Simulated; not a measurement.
La III, 55 electrons, occupied as [Xe] 5d1. All-electron calculation, Dirac Kohn-Sham, PBE, spin-unpolarised, spherical densities, finite nucleus; open shells fill j = l - 1/2 first; Fermi nuclear charge, rms radius 4.855 fm. Program: a radial shooting solver on a logarithmic mesh with Libxc functionals.

Radial electron density D(r) = 4 pi r^2 rho(r):

| r (bohr) | D(r) (e/bohr) |
|---|---|
| 0.0008772 | 2.088 |
| 0.001179 | 3.458 |
| 0.001573 | 5.583 |
| 0.002115 | 8.992 |
| 0.002821 | 14.01 |
| 0.003793 | 21.48 |
| 0.005058 | 31.39 |
| 0.006801 | 44.13 |
| 0.009071 | 57.66 |
| 0.01219 | 69.75 |
| 0.01627 | 75.86 |
| 0.02187 | 74.06 |
| 0.02917 | 68.10 |
| 0.03921 | 68.15 |
| 0.0523 | 81.10 |
| 0.07032 | 96.41 |
| 0.09379 | 92.32 |
| 0.1261 | 74.37 |
| 0.1682 | 74.96 |
| 0.2261 | 83.86 |
| 0.3016 | 60.45 |
| 0.4055 | 31.36 |
| 0.5408 | 33.07 |
| 0.7271 | 30.40 |
| 0.9697 | 15.31 |
| 1.304 | 8.625 |
| 1.739 | 6.502 |
| 2.338 | 2.955 |
| 3.118 | 0.7595 |
| 4.192 | 0.1249 |
| 5.592 | 0.01479 |
| 7.518 | 0.0007153 |

D(r) has 4 maxima, at r = 0.0176, 0.0774, 0.219, 0.610 bohr, and minima at 0.0342, 0.144, 0.446 bohr, inside which lie 2.03, 11.21, 28.93 electrons.

Cost: the calculation behind this took 0.12 s on one thread (processor not recorded).
